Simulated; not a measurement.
`C[B]([GeH3])[AlH][F]` + `[CH3][Zn][NH2]` → `[NH2][Zn][AlH][F]` + `C[B](C)[GeH3]`  (redistribution)

Calculated with an electronic-structure code (gas phase, PBE0-D4/def2-TZVP geometries, no zero-point term in ΔE). CBS: MP2 limit from def2 TZ/QZ plus the TZ coupled-cluster correction, frozen cores. Functionals use def2-TZVPP. For Ge outer-core shells are correlated without core-valence functions, which leaves a few kJ/mol of doubt a bond. Scalar relativity is left out up to krypton. One conformer a species, not always the lowest.

| level | ΔE (kcal/mol) |
| --- | --- |
| ωB97X-V | -20.5 |
| PBE-QIDH | -20.4 |

Task: What does CCSD(T)/CBS give? (Estimate.)

Result: Computed: -19.6 kcal/mol. The listed levels differ from it by -0.9, -0.8 kcal/mol.

Largest T1 diagnostic among the species: 0.016.

From BLYP to BHLYP (50 % exact exchange), in def2-TZVPP and without D4, ΔE moves by −1.6 kcal/mol. Leaving LDA and LC-ωPBE aside and taking each functional with its dispersion term where it has one, the values, not all of them listed here, spread over 2.0 kcal/mol, from B97M-V to PBE-D4. In def2-TZVPP, CCSD(T) changes the Hartree–Fock value by +4.5 kcal/mol (the triples alone add +0.6 kcal/mol) and MP2 changes it by +5.2 kcal/mol.

CCSD(T)/CBS has its own doubt, a few kJ/mol and more with outer-core shells, so smaller differences from it don't rank the levels.

Wall times of runs on species here (7 to 13 atoms): PBE-D4/def2-TZVPP single point (4 runs), 1.2 to 3.9 s each on 2 to 4 threads; CCSD(T)/def2-TZVPP single point (2 runs), 2.7 to 6.9 min each on 4 threads. They ran on Arm Neoverse V1 or Arm Neoverse V2 (where recorded). Some hosts were shared with other jobs. The program was a development build.
